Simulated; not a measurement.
`[SiH3][SiH2][SiH2][GeH2][SiH2][GeH3]` + `C=C(N)Br` → `C=C(Br)N[SiH3]` + `[SiH3][SiH2][GeH2][SiH2][GeH3]`  (cleavage of the Si–Si bond)

Isolated molecules relaxed with PBE0-D4/def2-TZVP; ΔE leaves out vibrations. CCSD(T)/CBS is the MP2 limit (def2-TZVPP, def2-QZVPP) plus CCSD(T) − MP2 in def2-TZVPP, frozen cores. Functionals use def2-TZVPP. For Br, Ge outer-core shells are correlated without core-valence functions, which leaves a few kJ/mol of doubt a bond. Scalar relativity is left out up to krypton. One conformer a species, not always the lowest.

`[SiH3][SiH2][SiH2][GeH2][SiH2][GeH3]`:

Z-matrix (Å, degrees):
```
Si
Si 1 2.340
H 1 1.487 2 111.0
H 1 1.488 2 110.0 3 120.1
H 1 1.487 2 109.8 3 -120.2
Si 2 2.340 1 112.6 3 63.4
H 2 1.491 1 109.6 3 -58.3
H 2 1.491 1 108.0 3 -175.6
Ge 6 2.382 2 111.1 1 -80.2
H 6 1.489 2 109.5 1 40.4
H 6 1.490 2 109.8 1 158.8
Si 9 2.379 6 110.9 2 54.0
H 9 1.541 6 109.5 2 174.7
H 9 1.541 6 109.2 2 -67.5
Ge 12 2.379 9 109.5 6 52.0
H 12 1.488 9 109.0 6 -68.3
H 12 1.489 9 110.5 6 172.9
H 15 1.538 12 110.3 9 -49.0
H 15 1.538 12 111.8 9 -169.6
H 15 1.539 12 109.7 9 69.8
```

`C=C(N)Br`:

Cartesian coordinates in Å:
```
C 0.308 -0.203 1.163
C -0.340 -0.030 0.016
N 0.149 0.500 -1.156
Br -2.189 -0.435 -0.106
H -0.201 -0.537 2.053
H 1.370 0.010 1.221
H -0.253 0.128 -2.001
H 1.156 0.567 -1.190
```

`C=C(Br)N[SiH3]`:

```xyz
11

C    -0.675    1.328    0.843
C     0.531    0.925    0.450
Br    2.033    2.063    0.705
N     0.847   -0.256   -0.172
Si   -0.318   -1.400   -0.769
H    -1.532    0.672    0.737
H    -0.830    2.304    1.274
H     1.830   -0.457   -0.241
H    -1.139   -1.976    0.328
H     0.483   -2.463   -1.420
H    -1.230   -0.739   -1.736
```

`[SiH3][SiH2][GeH2][SiH2][GeH3]`:

```xyz
17

Si    2.186   -1.383   -0.655
Si    1.830    0.624    0.488
Ge    0.059    1.827   -0.557
Si   -1.814    0.376   -0.790
Ge   -2.232   -0.721    1.279
H     2.572   -1.097   -2.064
H     3.259   -2.193   -0.018
H     0.927   -2.177   -0.664
H     3.078    1.436    0.515
H     1.433    0.331    1.894
H    -0.333    3.046    0.299
H     0.514    2.341   -1.936
H    -3.024    1.133   -1.217
H    -1.509   -0.645   -1.831
H    -3.467   -1.633    1.197
H    -2.462    0.315    2.392
H    -1.017   -1.581    1.669
```

CCSD(T)/CBS gives -0.42 eV.

**Question.** Another level gave -0.25 eV. Which?
A. r2SCAN-D4/def2-TZVPP
B. PBE0-D4/def2-TZVPP
C. B2PLYP/def2-TZVPP
D. SCS-MP2/def2-TZVPP

**Answer.** B. PBE0-D4 -0.25, B2PLYP -0.47, r2SCAN-D4 -0.34, SCS-MP2/def2-TZVPP -0.53 eV.

Largest T1 diagnostic among the species: 0.013.

In def2-TZVPP, CCSD(T) changes the Hartree–Fock value by +0.19 eV (the triples alone add +0.03 eV) and MP2 changes it by +0.12 eV. From PBE to PBE0 (25 % exact exchange), in def2-TZVPP and without D4, ΔE moves by −0.05 eV. The D4 term adds +0.05 eV with B3LYP and +0.03 eV with PBE0; it sums over pairs of atoms, weighted by their polarisabilities, and B3LYP, whose exchange is more repulsive, gets the larger term.

B3LYP here is the variant with VWN-RPA as its local correlation; programs differ in this.

CCSD(T)/CBS has its own doubt, a few kJ/mol and more with outer-core shells, so smaller differences from it don't rank the levels.

Wall times of runs on species here (8 to 20 atoms): PBE0-D4/def2-TZVPP single point (4 runs), 2 to 7 s each on 2 to 6 threads, plus one NVIDIA H100 GPU for 2 of the runs; r2SCAN-D4/def2-TZVPP single point (4 runs), 3.7 to 7.5 s each on 2 to 6 threads, plus one NVIDIA H100 GPU for 2 of the runs; MP2/def2-QZVPP single point (4 runs), 6.5 to 38 s each on 2 to 6 threads, plus one NVIDIA H100 GPU for 2 of the runs; PBE0-D4/def2-TZVP relaxation (4 runs), 32 to 86 s each on 2 to 6 threads, plus one NVIDIA H100 GPU for 2 of the runs; CCSD(T)/def2-TZVPP single point (4 runs), 23 s to 5.9 min each on 2 to 6 threads, plus one NVIDIA H100 GPU for 2 of the runs; PBE0-D4/def2-TZVP vibrational analysis, 2.6 min on 2 threads. They ran on AMD EPYC 7R13 or Arm Neoverse V1 (where recorded). Some hosts and some GPUs were shared, and the program was a development build.
